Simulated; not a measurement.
Species: No XLII. Configuration: [Kr] 4d10 4f14 5s1. All-electron calculation, scalar-relativistic Kohn-Sham, exchange-only LDA, spin-polarised, spherical densities, point nucleus; open shells are filled with parallel spins first (spin-orbit coupling, left out, can overturn this in heavy ions). Program: a radial shooting solver on a logarithmic mesh with Libxc functionals.

Unscreened Slater integrals over Kohn-Sham orbitals (hartree). They are taken over the spin-up orbitals.

\begin{tabular}{lr}
integral & value \\ \hline
F0(5s,5s) & 1.7966 \\
F0(5s,4f) & 2.1447 \\
G3(5s,4f) & 0.25023 \\
F0(5s,4d) & 2.1226 \\
G2(5s,4d) & 0.27103 \\
F0(5s,4p) & 2.1330 \\
G1(5s,4p) & 0.22513 \\
F0(4f,4f) & 3.2086 \\
F2(4f,4f) & 1.6935 \\
F4(4f,4f) & 1.1034 \\
F6(4f,4f) & 0.80670 \\
F0(4f,4d) & 3.0801 \\
F2(4f,4d) & 1.5346 \\
F4(4f,4d) & 0.99600 \\
G1(4f,4d) & 1.6131 \\
G3(4f,4d) & 1.0985 \\
G5(4f,4d) & 0.80261 \\
F0(4f,4p) & 3.1155 \\
F2(4f,4p) & 1.5758 \\
G2(4f,4p) & 1.2835 \\
G4(4f,4p) & 0.93160 \\
F0(4d,4d) & 3.0136 \\
F2(4d,4d) & 1.5362 \\
F4(4d,4d) & 1.0416 \\
F0(4d,4p) & 3.0428 \\
F2(4d,4p) & 1.5597 \\
G1(4d,4p) & 1.9585 \\
G3(4d,4p) & 1.2454 \\
F0(4p,4p) & 3.0800 \\
F2(4p,4p) & 1.6029 \\
\end{tabular}

The run behind this took 0.25 s on one thread (processor not recorded).
